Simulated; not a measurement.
Values are calculated unless marked as measured or tabulated.
Rf3+, configuration [Xe] 4f14 5d10 5f14 6s1 6p6 7s2 (not the ground configuration).

Level of theory: non-relativistic Kohn-Sham, PBE, spin-unpolarised, spherical densities, point nucleus; relativity is left out, which matters for an element this heavy (a radial shooting solver on a logarithmic mesh with Libxc functionals).

Energy parts (eV):
total: -934384.33
kinetic: 934220.55
electron-nucleus: -2213861.88
Hartree: 359731.75
exchange-correlation: -14474.75

Orbitals (lengths in bohr, moments of r in powers of bohr; r(max) is where P^2 peaks; r(90%) holds 90 % of the orbital's charge):
| orbital | occ. | eigenvalue (eV) | r(90%) | r(max) |
|---|---|---|---|---|
| 1s | 2 | -129620.5 | 0.0258 | 0.009651 |
| 2s | 2 | -23072.05 | 0.0926 | 0.05204 |
| 2p | 6 | -22416.17 | 0.0821 | 0.04021 |
| 3s | 2 | -6073.691 | 0.217 | 0.1396 |
| 3p | 6 | -5743.834 | 0.209 | 0.1304 |
| 3d | 10 | -5127.348 | 0.187 | 0.1011 |
| 4s | 2 | -1654.286 | 0.442 | 0.2996 |
| 4p | 6 | -1495.266 | 0.443 | 0.2953 |
| 4d | 10 | -1196.964 | 0.442 | 0.2813 |
| 4f | 14 | -778.3070 | 0.428 | 0.2331 |
| 5s | 2 | -395.1859 | 0.875 | 0.5967 |
| 5p | 6 | -328.7324 | 0.910 | 0.6090 |
| 5d | 10 | -209.6900 | 1.00 | 0.6374 |
| 5f | 14 | -64.7940 | 1.34 | 0.7152 |
| 6s | 1 | -82.1321 | 1.93 | 1.259 |
| 6p | 6 | -62.4889 | 2.15 | 1.358 |
| 7s | 2 | -25.7057 | 4.26 | 2.853 |

The highest occupied level is 7s at -25.706 eV. Summed over all electrons, <r^2> = 62.96 bohr^2, which gives a Langevin (diamagnetic) susceptibility term of -49.9 x 10^-6 cm^3/mol.

The calculation behind this took 0.2 s (wall time) on one thread (processor not recorded).
